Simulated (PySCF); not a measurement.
C2H7Ga.
SMILES: `[CH3][GaH][CH3]`

A PySCF run (density fitting, gas phase, GFN2-xTB geometry) gave HOMO -10.49 eV, LUMO 0.98 eV, dipole 0.70 D and E = -2004.746 Eh.

**Question.** Which of these levels was it?
A. PBE0/pcSseg-1
B. PBE0/6-31G
C. PBE0/def2-SVPD
D. PBE0/pcSseg-2
E. LC-wPBE/pcseg-1

**Answer.** E. It is LC-wPBE/pcseg-1. All candidates on this geometry:

| level and settings | kind | basis functions | SCF cycles | E (Eh) | HOMO (eV) | LUMO (eV) | dipole (D) |
| --- | --- | --- | --- | --- | --- | --- | --- |
| PBE0/pcSseg-2, grid level 1 | global hybrid | 233 | 9 | -2004.9818 | -7.71 | -1.10 | 0.69 |
| PBE0/6-31G, start guess vsap | global hybrid | 59 | 9 | -2004.5533 | -7.55 | -0.92 | 0.80 |
| PBE0/def2-SVPD | global hybrid | 134 | 10 | -2004.6101 | -7.74 | -1.08 | 0.69 |
| PBE0/pcSseg-1 | global hybrid | 110 | 10 | -2004.6973 | -7.78 | -1.09 | 0.73 |
| LC-wPBE/pcseg-1, grid level 3 | range-separated hybrid | 90 | 10 | -2004.7455 | -10.49 | 0.98 | 0.70 |

The nearest other candidate, by the summed differences of HOMO and LUMO, is PBE0/pcSseg-1: its HOMO differs by +2.71 eV and its LUMO by -2.07 eV. Cycle counts include a coarse-grid stage where the run had one.

Wall times with 10 atoms in the input: PBE0/6-31G NMR shielding, 6.8 s; PBE0/pcSseg-1 NMR shielding, 13 s; TDDFT PBE0/def2-SVPD, 14 s; LC-wPBE/pcseg-1 NMR shielding, 23 s; PBE0/pcSseg-2 indirect spin-spin coupling, 31 s. They ran on one thread of Arm Neoverse N1. Each time covers all that its run computed. The hosts were shared, so the times are rough.
